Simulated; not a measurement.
Species: the chromium ion Cr+. Configuration: [Ar] 3d4.75 4p0.25 (fractional occupations, a model configuration). Calculated with a radial shooting solver on a logarithmic mesh with Libxc functionals: non-relativistic Kohn-Sham, TASK exchange with Perdew-Wang LDA correlation, spin-polarised, spherical densities, point nucleus; open shells are filled with parallel spins first; meta-GGA in the generalised Kohn-Sham scheme.

Radial electron density D(r) = 4 pi r^2 rho(r):

```
   r/bohr * D(r) (the largest magnitude, 31.2, reaches the edge; | marks zero)
 0.004856 |   *
 0.005564 |    *
 0.006425 |     *
 0.007361 |       *
 0.008502 |         *
  0.00974 |           *
  0.01125 |              *
  0.01289 |                 *
  0.01488 |                     *
  0.01705 |                         *
  0.01969 |                              *
  0.02256 |                                   *
  0.02606 |                                       *
  0.02985 |                                           *
  0.03448 |                                               *
   0.0395 |                                                 *
  0.04525 |                                                 *
  0.05226 |                                                *
  0.05987 |                                              *
  0.06915 |                                           *
  0.07922 |                                        *
  0.09149 |                                      *
   0.1048 |                                      *
   0.1211 |                                        *
   0.1387 |                                            *
   0.1602 |                                                 *
   0.1835 |                                                     *
   0.2119 |                                                      *
   0.2428 |                                                   *
   0.2804 |                                            *
   0.3213 |                                   *
    0.371 |                          *
   0.4251 |                    *
   0.4909 |                 *
   0.5624 |                  *
   0.6495 |                     *
   0.7442 |                       *
   0.8526 |                      *
   0.9846 |                    *
    1.128 |                *
    1.303 |           *
    1.493 |       *
    1.724 |    *
    1.975 |  *
    2.281 | *
    2.613 |*
    3.018 |*
    3.457 *
    3.993 *
    4.574 *
    5.283 *
    6.053 *
     6.99 *
    8.008 *
    9.249 *
     10.6 *
    12.24 *
```

D(r) has 3 maxima, at r = 0.0449, 0.205, 0.787 bohr, and minima at 0.0991, 0.503 bohr, inside which lie 2.13, 10.58 electrons.

Timing: the run behind this took 0.19 s of wall time on one thread (processor not recorded).
